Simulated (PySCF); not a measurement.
From one molecule to another.

First species: C4H8F2O2Si.
Numbering: `[F:1][CH2:2][C@@H:3]1[O:4][SiH2:5][O:6][C@H:7]1[CH2:8][F:9]` (hydrogens: H10, H11 on C2; H12 on C3; H13, H14 on Si5; H15 on C7; H16, H17 on C8)

Second species: C3H5F3OSi.
Structure used (PBE0-D3(BJ)/def2-SVP), in Å, numbered top down from 1:
```
atom  x, y, z in Å
C1     1.3905    1.5445    0.0174
C2     0.4769    0.5906    0.1960
O3    -0.7457    0.6200   -0.3582
Si4   -1.7098   -0.5613   -1.0831
C5     0.7238   -0.5923    1.1004
F6     1.9519   -0.6062    1.6005
F7    -0.1425   -0.6148    2.1143
F8     0.5462   -1.7370    0.4148
H9     1.1736    2.3906   -0.6356
H10    2.3506    1.4914    0.5281
H11   -2.8259    0.2092   -1.6891
H12   -0.9336   -1.2811   -2.1323
H13   -2.2355   -1.5206   -0.0735
```

Levels: CAM-B3LYP/def2-SVPD for HOMO energy, LUMO energy, HOMO–LUMO gap and static isotropic polarisability; TDDFT CAM-B3LYP/def2-SVPD for lowest singlet excitation; TDA CAM-B3LYP/def2-SVPD for lowest triplet excitation (Tamm–Dancoff); ΔSCF CAM-B3LYP/def2-SVPD for vertical ionisation energy. Geometries: PBE0-D3(BJ)/def2-SVP. Each species is one conformer at its optimised geometry, gas phase, non-relativistic unless stated. Electronic properties by PySCF.

The conformers computed, where there is a choice (atom-mapped SMILES and torsion angles):
- `[CH2:1]=[C:2]([O:3][SiH3:4])[C:5]([F:6])([F:7])[F:8]`: C1–C2–O3–Si4 139°, C1–C2–C5–F6 -4°

The conformers of `FC[C@@H]1O[SiH2]O[C@H]1CF` aren't listed.

Values for the first species:

| Quantity | Value |
| --- | --- |
| HOMO energy | -9.81 eV |
| LUMO energy | 0.94 eV |
| HOMO–LUMO gap | 10.75 eV |
| Lowest singlet excitation | 7.16 eV |
| Lowest triplet excitation (Tamm–Dancoff) | 6.75 eV |
| Static isotropic polarisability | 76.5 au |
| Vertical ionisation energy | 10.57 eV |

(1) Estimate the same properties for the second species, and the change in each.

Results:

(1) 
```json
{"property": "HOMO energy", "first": "-9.81 eV", "second": "-9.05 eV", "second less first": "+0.76 eV"}
{"property": "LUMO energy", "first": "0.94 eV", "second": "0.56 eV", "second less first": "-0.38 eV"}
{"property": "HOMO–LUMO gap", "first": "10.75 eV", "second": "9.61 eV", "second less first": "-1.14 eV"}
{"property": "lowest singlet excitation", "first": "7.16 eV", "second": "6.76 eV", "second less first": "-0.40 eV"}
{"property": "lowest triplet excitation (Tamm–Dancoff)", "first": "6.75 eV", "second": "4.06 eV", "second less first": "-2.69 eV"}
{"property": "static isotropic polarisability", "first": "76.5 au", "second": "70.0 au", "second less first": "-6.5 au"}
{"property": "vertical ionisation energy", "first": "10.57 eV", "second": "9.89 eV", "second less first": "-0.68 eV"}
```

On the first: The polarisability is 11.34 Å³ as a volume (1 au = 0.148185 Å³), or 0.96 au for each of the 80 electrons. The vertical singlet–triplet gap S1 − T1 is 0.41 eV (TDDFT singlet less Tamm–Dancoff triplet; S1: HOMO−1→LUMO, weight 0.44, beside HOMO→LUMO, weight 0.43; T1: HOMO−1→LUMO, weight 0.44, beside HOMO→LUMO, weight 0.39).

On the second: The polarisability is 10.37 Å³ as a volume (1 au = 0.148185 Å³), or 0.97 au for each of the 72 electrons. No computed singlet falls in the visible range (750 to 380 nm, 1.65 to 3.26 eV); S1 lies 3.50 eV above its blue end.

Of two timed runs behind this (TDDFT CAM-B3LYP/def2-SVPD; inputs of 13 to 17 atoms), the shorter took 90 s of wall time and the longer 8.2 min, on one thread of Arm Neoverse V1 or Arm Neoverse V2. The hosts were shared with other jobs, which can slow a run.
